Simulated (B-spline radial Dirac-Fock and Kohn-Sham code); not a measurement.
## The free oganesson atom: differential elastic cross section for positrons at 1.59 keV

Method: relativistic (Dirac) partial waves in the static field of the Dirac-Fock atom, without polarisation or absorption potentials. Computed with a radial atomic solver.

```
θ (°)  dσ/dΩ (a₀²/sr)
    5            97.1
   10            17.8
   15            5.54
   20            2.56
   25            1.42
   30           0.877
   35           0.579
   40           0.404
   45           0.295
   50           0.223
   55           0.173
   60           0.138
   65           0.112
   70          0.0931
   75          0.0784
   80          0.0670
   85          0.0580
   90          0.0508
   95          0.0450
  100          0.0402
  105          0.0363
  110          0.0330
  115          0.0303
  120          0.0280
  125          0.0261
  130          0.0245
  135          0.0231
  140          0.0220
  145          0.0210
  150          0.0202
  155          0.0196
  160          0.0191
  165          0.0187
  170          0.0184
  175          0.0183
```

The total elastic cross section is 10.6 a₀², the first transport cross section 0.795 a₀² and the second, weighted with (3/2) sin²θ, 1.49 a₀². The mean deflection is ⟨1 − cos θ⟩ = 0.0750, and 1.8 % of the collisions scatter beyond 90°.
